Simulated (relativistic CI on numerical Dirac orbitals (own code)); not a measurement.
**What each ingredient does to the levels of Ts XLIII**

Base calculation: Dirac-Coulomb-Breit CI, separate exchange-only KLI orbitals for each configuration, model QED (radiative potential, 1s self-energy scaled to tabulated hydrogen-like ionisation energies up to Z = 110 and extrapolated), unscaled Slater integrals.

CI space (outside the closed core [Kr] 4d10): 4f¹⁴5s²5p⁶5d⁷, 4f¹⁴5s²5p⁶5d⁶5f, 4f¹⁴5s²5p⁵5d⁸, 4f¹⁴5s²5p⁴5d⁹, 4f¹⁴5s²5p⁶5d⁶5g, 4f¹⁴5s²5p⁶5d⁶6s, 4f¹⁴5s5p⁶5d⁸, 4f¹⁴5s²5p⁶5d⁵5f6s, 4f¹⁴5s²5p⁶5d⁵6s², 4f¹⁴5s²5p⁶5d⁶6p, 4f¹⁴5s²5p⁶5d⁵5g6s, 4f¹⁴5p⁶5d⁹, 4f¹⁴5s5p⁵5d⁹, 4f¹³5s²5p⁶5d⁸, 4f¹⁴5p⁶5d⁸6s. Levels of other configurations are missing.

The lowest level and the first level of each name with at least 55 % of one term (blank where a level has no safe partner in the second run):

```csv
Level,Base (cm⁻¹),Shift (cm⁻¹)
4f¹⁴5s²5p⁶5d⁷ ⁴F9/2,0,0
4f¹⁴5s²5p⁶5d⁷ ⁴F7/2,394302,-644
4f¹⁴5s²5p⁶5d⁷ ⁴P5/2,427044,-644
4f¹⁴5s²5p⁶5d⁷ ²H11/2,441968,-644
4f¹⁴5s²5p⁶5d⁷ ²F7/2,458696,-642
4f¹⁴5s²5p⁶5d⁷ ²F5/2,465320,-636
4f¹⁴5s²5p⁶5d⁷ ²D3/2,517764,-630
4f¹⁴5s²5p⁶5d⁷ ⁴F5/2,809251,-1282
4f¹⁴5s²5p⁶5d⁷ ²H9/2,839617,-1286
4f¹⁴5s²5p⁵5d⁸ ⁴G°11/2,1887152,+4129
```

At this charge energies of transitions that change n are usually good to better than 1 %, and those within a shell (Δn = 0) to a few per cent.

Q: One thing was changed in a second run, which moved the levels as shown. Which?
A. one mean potential for all configurations
B. QED terms removed
C. Breit term removed
D. configuration mixing switched off

A: B. QED terms removed. QED shifts follow the density of s (and p1/2) electrons at the nucleus, so configurations move by their count of such electrons; where none moves, the smaller shifts of p3/2 electrons and of j = l + 1/2 against j = l − 1/2 set the pattern.

LS names give the leading component of a level, which can be under half, so a name can repeat, a term be missing and a line seem to break the LS rules.

Of two timed runs behind this, the shorter needed 3.7 s of wall time and the longer 4.1 s, on one thread (processor not recorded).
